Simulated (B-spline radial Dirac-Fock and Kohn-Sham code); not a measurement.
**Kohn-Sham estimates against Dirac-Fock for the levels of No⁴⁹⁺**

System: the No⁴⁹⁺ ion in the configuration 1s2 2s2 2p6 3s2 3p6 3d10 4s2 4p6 4d10 4f7.

The density-functional columns are spherical, spin-unpolarised Dirac-Kohn-Sham results without Breit or QED terms: −ε is minus the orbital energy of the initial state and ΔSCF the difference of two total energies. The reference in the last column comes from Dirac-Fock ΔSCF + Breit + QED. All numbers are from a radial atomic solver, in eV; a selection of levels is shown. The Kohn-Sham columns are given as differences from the reference. For the 1s level of heavy atoms much of the gap between ΔSCF and the reference is the Breit and QED part, -1065.6 eV here; for other levels the error of the functional can be larger.

```tsv
level	LDA −ε − DF	LDA ΔSCF − DF	Dirac-Fock
K	+125.5	+1077.9	151466.0
L1	-208.4	+0.9	31477.8
L2	-110.6	+160.0	30506.5
L3	-184.7	+16.5	24096.6
M1	-147.6	-67.5	9883.0
M2	-116.7	-30.6	9442.9
M3	-120.5	-46.7	7897.7
M4	-94.5	-8.8	7231.6
M5	-98.9	-16.9	6941.9
N1	-81.6	-39.1	4128.5
N2	-67.3	-24.1	3923.5
N3	-67.8	-29.0	3456.3
N4	-47.5	-7.4	3138.8
N5	-48.4	-9.3	3053.0
N6,7	-40.3	+2.1	2657.0
```

Values without a named source are computed, but for edge energies of neutral atoms, which are taken from tables.
